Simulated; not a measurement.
Start from `[NH2][GeH2][O][SiH](N)F` and change one atom or group to get `CBO[SiH](N)F`.

PBE0-D4/def2-TZVP geometries, multiplicity 1. Each molecule was computed in one conformer, which needn't be the lowest.

Scalar relativity is left out up to krypton.

```json
{"property": "HOMO–LUMO gap (PBE0/def2-TZVPP) / eV", "`[NH2][GeH2][O][SiH](N)F`": "8.15"}
{"property": "HOMO energy (B3LYP/def2-TZVPP) / eV", "`[NH2][GeH2][O][SiH](N)F`": "-7.36"}
{"property": "HOMO–LUMO gap (PBE/def2-TZVPP) / eV", "`[NH2][GeH2][O][SiH](N)F`": "5.86"}
{"property": "HOMO–LUMO gap (B3LYP/def2-TZVPP) / eV", "`[NH2][GeH2][O][SiH](N)F`": "7.58"}
{"property": "LUMO energy (ωB97M-V/def2-TZVPP) / eV", "`[NH2][GeH2][O][SiH](N)F`": "1.98"}
{"property": "HOMO energy (PBE0/def2-TZVPP) / eV", "`[NH2][GeH2][O][SiH](N)F`": "-7.61"}
```

Question: Give the same properties after the change, and the shifts. (An estimate is asked.)

Answer: Computed: 
| property | `CBO[SiH](N)F` | shift |
| --- | --- | --- |
| HOMO–LUMO gap (PBE0/def2-TZVPP) / eV | 8.09 | -0.06 |
| HOMO energy (B3LYP/def2-TZVPP) / eV | -7.87 | -0.51 |
| HOMO–LUMO gap (PBE/def2-TZVPP) / eV | 5.57 | -0.29 |
| HOMO–LUMO gap (B3LYP/def2-TZVPP) / eV | 7.58 | 0.00 |
| LUMO energy (ωB97M-V/def2-TZVPP) / eV | 1.86 | -0.12 |
| HOMO energy (PBE0/def2-TZVPP) / eV | -8.14 | -0.53 |

With PBE0 the HOMO falls by 0.53 eV and the LUMO falls by 0.59 eV, so the gap narrows by about 0.06 eV. PBE moves the HOMO by -0.51 eV and ωB97M-V by -0.59 eV.

B3LYP here is the variant with VWN-RPA as its local correlation; programs differ in this.

Positive LUMOs are unbound, so they and the gaps depend on the basis.

Wall-clock times of runs on species here (13 atoms): PBE0-D4/def2-TZVPP single point (2 runs), 2.2 to 5.5 s each; wB97M-V/def2-TZVPP single point (2 runs), 3.1 to 12 s each; PBE0-D4/def2-TZVP relaxation (2 runs), 32 to 57 s each. They ran on one NVIDIA H100 GPU, with 2 threads of AMD EPYC 7R13. The hosts and some GPUs were shared with other jobs. The program was a development build.
